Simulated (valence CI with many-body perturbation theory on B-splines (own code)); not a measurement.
# E1 transitions of Ra LXXV

Calculated by valence CI with perturbative core correlation (CI+MBPT): four valence electrons over a frozen Dirac-Fock core [Ne], radial functions for each j: 11 s, 11 p, 10 d, 8 f, 5 g, 2 h, with the one-electron correlation potential Σ1 (screened to all orders), the two-electron term Σ2, the three-electron term Σ3, Breit, model QED; selected single and double excitations, second order for the rest, scaled by the run's own slope (own B-spline code, finite nucleus).

The last digits are not significant, and no measured levels were compared; by estimate large intervals hold to a few tenths of a per cent, small ones and those within an open d or f shell to about a per cent. Among the levels kept, up to 590 cm⁻¹ of a level comes from second order outside the variational space, and about a tenth of that is noise between levels of different J, which matters for small intervals.

Lines 101 to 150 of 552 in falling wavelength, among levels below 249.30 Ry, chosen from the strongest by gf and those to the six lowest levels. Wavelengths and rates use the calculated energies. Electric multipoles are in the length gauge, E1 and E2 with the static RPA response of the core. Weak lines are less certain than strong ones. Lines between different terms over intervals too small for the method are left out, as are lines whose strength nearly cancels. The highest levels of a list are the least certain.

Levels are named by their leading jj configuration (3d3/2^4 stands for four electrons in 3d with j = 3/2), which in mixed levels can hold well under half, so a name can repeat and another be missing. Letters in brackets count levels of one name in rising energy.

```tsv
λ vac (nm)	Upper	Lower	A (s⁻¹)	log gf	Branch %
2.727	(3s 3p1/2 3d5/2^2) J=3 [b]	(3s 3p1/2 3p3/2 3d5/2) J=2 [c]	3.57e+11	-0.55	16.2
2.727	(3s 3p1/2 3d5/2^2) J=3 [b]	(3s 3p1/2 3p3/2 3d5/2) J=3 [d]	2.07e+11	-0.79	9.4
2.718	(3p1/2^2 3d5/2^2) J=2	(3p1/2^2 3p3/2 3d5/2) J=1	2.16e+11	-0.92	15.1
2.714	(3s^2 3d5/2^2) J=2	(3s^2 3p3/2 3d5/2) J=1	3.82e+11	-0.68	23.3
2.707	(3s 3p3/2^2 3d5/2) J=1 [a]	(3s 3p3/2^3) J=2	4.12e+11	-0.87	5.4
2.707	(3s^2 3d5/2^2) J=4	(3s^2 3p3/2 3d5/2) J=3	1.01e+12	0.00	70.0
2.707	(3p1/2^2 3d5/2^2) J=4	(3p1/2^2 3p3/2 3d5/2) J=3	5.08e+11	-0.30	40.5
2.705	(3p1/2^2 3d3/2 3d5/2) J=3	(3s 3p1/2 3d3/2^2) J=2 [a]	1.30e+11	-1.00	17.0
2.705	(3p1/2^2 3d3/2 3d5/2) J=4	(3s 3p1/2 3d3/2^2) J=3	1.29e+11	-0.90	15.3
2.702	(3s 3p3/2^2 3d5/2) J=3 [a]	(3s 3p3/2^3) J=2	1.92e+11	-0.83	3.2
2.697	(3s 3p1/2 3d5/2^2) J=1 [a]	(3s 3p1/2 3p3/2 3d5/2) J=0	2.24e+11	-1.13	10.8
2.695	(3s 3p1/2 3d5/2^2) J=2 [b]	(3s 3p1/2 3p3/2 3d5/2) J=2 [c]	1.27e+11	-1.16	6.6
2.694	(3s 3p1/2 3d5/2^2) J=2 [b]	(3s 3p1/2 3p3/2 3d5/2) J=3 [d]	1.55e+11	-1.07	8.1
2.690	(3s 3p1/2 3d3/2 3d5/2) J=4 [b]	(3s 3p1/2 3p3/2 3d3/2) J=3 [b]	1.48e+11	-0.84	9.8
2.689	(3s 3p1/2 3d3/2 3d5/2) J=1 [b]	(3s 3p1/2 3p3/2 3d3/2) J=1 [c]	4.28e+11	-0.86	25.4
2.688	(3s 3p1/2 3d3/2 3d5/2) J=2 [e]	(3s 3p1/2 3p3/2 3d3/2) J=1 [d]	3.16e+11	-0.77	1.8
2.688	(3s 3p1/2 3d5/2^2) J=2 [b]	(3s 3p1/2 3p3/2 3d5/2) J=1 [c]	1.52e+11	-1.08	7.9
2.678	(3s 3p1/2 3d5/2^2) J=1 [a]	(3s 3p1/2 3p3/2 3d5/2) J=1 [c]	3.66e+11	-0.93	17.7
2.667	(3s 3p1/2 3d3/2 3d5/2) J=3 [d]	(3s 3p1/2 3p3/2 3d3/2) J=2 [d]	4.37e+11	-0.49	3.1
2.667	(3s^2 3p3/2 3d5/2) J=2	(3s^2 3p3/2^2) J=2	4.53e+11	-0.62	85.2
2.662	(3s 3p1/2 3d5/2^2) J=4 [a]	(3s 3p1/2 3p3/2 3d5/2) J=3 [a]	7.10e+11	-0.17	46.4
2.660	(3s^2 3d3/2 3d5/2) J=3	(3s^2 3p3/2 3d3/2) J=2	5.92e+11	-0.36	3.1
2.659	(3s 3p1/2 3d3/2 3d5/2) J=3 [b]	(3s 3p1/2 3p3/2 3d3/2) J=2 [b]	3.10e+11	-0.64	20.7
2.656	(3s 3p1/2 3d3/2 3d5/2) J=3 [a]	(3s 3p1/2 3p3/2 3d3/2) J=3 [a]	9.13e+10	-1.17	11.5
2.655	(3s 3p1/2^2 3d5/2) J=2	(3s 3p1/2^2 3p3/2) J=1	4.42e+11	-0.63	65.3
2.652	(3s 3p1/2 3d5/2^2) J=5	(3s 3p1/2 3p3/2 3d5/2) J=4 [b]	4.56e+11	-0.28	39.8
2.649	(3s 3p1/2 3d5/2^2) J=2 [a]	(3s 3p1/2 3p3/2 3d5/2) J=1 [a]	1.83e+11	-1.02	11.9
2.647	(3s 3p1/2 3p3/2 3d5/2) J=0	(3s 3p1/2 3p3/2^2) J=1 [b]	7.80e+11	-1.09	27.0
2.642	(3s^2 3p1/2 3d5/2) J=2	(3s^2 3p1/2 3p3/2) J=2	9.83e+10	-1.29	12.3
2.640	(3s 3p1/2 3d3/2 3d5/2) J=1 [c]	(3s 3p1/2 3p3/2 3d3/2) J=0 [b]	2.54e+11	-1.10	1.3
2.636	(3s 3p1/2 3d3/2 3d5/2) J=2 [b]	(3p1/2^2 3p3/2^2) J=2	2.68e+11	-0.85	8.5
2.635	(3s 3p1/2 3d5/2^2) J=4 [b]	(3s 3p1/2 3p3/2 3d5/2) J=4 [c]	3.00e+11	-0.55	21.4
2.634	(3s^2 3d5/2^2) J=2	(3s^2 3p3/2 3d5/2) J=3	2.05e+11	-0.97	12.5
2.634	(3s 3p3/2^2 3d5/2) J=1 [b]	(3s 3p3/2^3) J=1	8.60e+11	-0.57	4.7
2.628	(3s^2 3p1/2 3d5/2) J=3	(3s^2 3p1/2 3p3/2) J=2	5.88e+11	-0.37	100.0
2.627	(3s 3p1/2 3p3/2 3d5/2) J=2 [a]	(3s 3p1/2 3p3/2^2) J=2 [a]	4.47e+11	-0.64	24.2
2.625	(3s 3p1/2 3p3/2 3d5/2) J=3 [b]	(3s 3p1/2 3p3/2^2) J=3	4.81e+11	-0.46	25.6
2.623	(3p1/2^2 3d3/2 3d5/2) J=2	(3p1/2^2 3p3/2 3d3/2) J=1	2.99e+11	-0.81	36.7
2.615	(3s 3p1/2 3d3/2 3d5/2) J=1 [c]	(3s 3p1/2 3p3/2 3d3/2) J=1 [d]	2.42e+11	-1.13	1.2
2.613	(3s 3p1/2 3d3/2 3d5/2) J=3 [c]	(3s 3p1/2 3p3/2 3d3/2) J=2 [c]	5.73e+11	-0.39	4.0
2.609	(3s 3p1/2 3d5/2^2) J=1 [b]	(3s 3p1/2 3p3/2 3d5/2) J=2 [d]	5.26e+11	-0.79	25.7
2.609	(3s 3p1/2 3d3/2 3d5/2) J=2 [c]	(3s 3p1/2 3p3/2 3d3/2) J=2 [b]	3.61e+11	-0.73	26.6
2.608	(3s 3p1/2 3d3/2 3d5/2) J=2 [a]	(3s 3p1/2 3p3/2 3d3/2) J=1 [a]	1.77e+11	-1.05	7.8
2.601	(3s 3p1/2 3d5/2^2) J=2 [b]	(3s 3p1/2 3p3/2 3d5/2) J=1 [b]	1.76e+11	-1.05	9.2
2.599	(3p1/2^2 3p3/2 3d5/2) J=1	(3p1/2^2 3p3/2^2) J=0	4.93e+11	-0.82	16.0
2.598	(3s 3p1/2 3p3/2 3d5/2) J=4 [b]	(3s 3p1/2 3p3/2^2) J=3	4.47e+11	-0.39	39.3
2.597	(3s^2 3d3/2 3d5/2) J=3	(3s^2 3p3/2 3d3/2) J=3	9.87e+10	-1.16	0.5
2.595	(3s 3p1/2 3d5/2^2) J=3 [b]	(3s 3p1/2 3p3/2 3d5/2) J=3 [c]	1.99e+11	-0.85	9.0
2.592	(3s 3p1/2 3p3/2 3d5/2) J=2 [d]	(3s 3p1/2 3p3/2^2) J=1 [b]	8.18e+11	-0.38	6.1
2.591	(3s^2 3d3/2 3d5/2) J=2	(3s^2 3p3/2 3d3/2) J=2	2.87e+11	-0.84	1.5
```

Task: How does gf follow from A for the line at 2.636 nm?

Result: gf = 1.4992 × (2J+1)_upper × A / σ², with σ = 3794265 cm⁻¹ and 2J+1 = 5: gf = 0.140.

Run time: a run of the calculation behind this took 1.8 min of wall time on one thread of Arm Neoverse V2. The host was shared, so the time is rough.
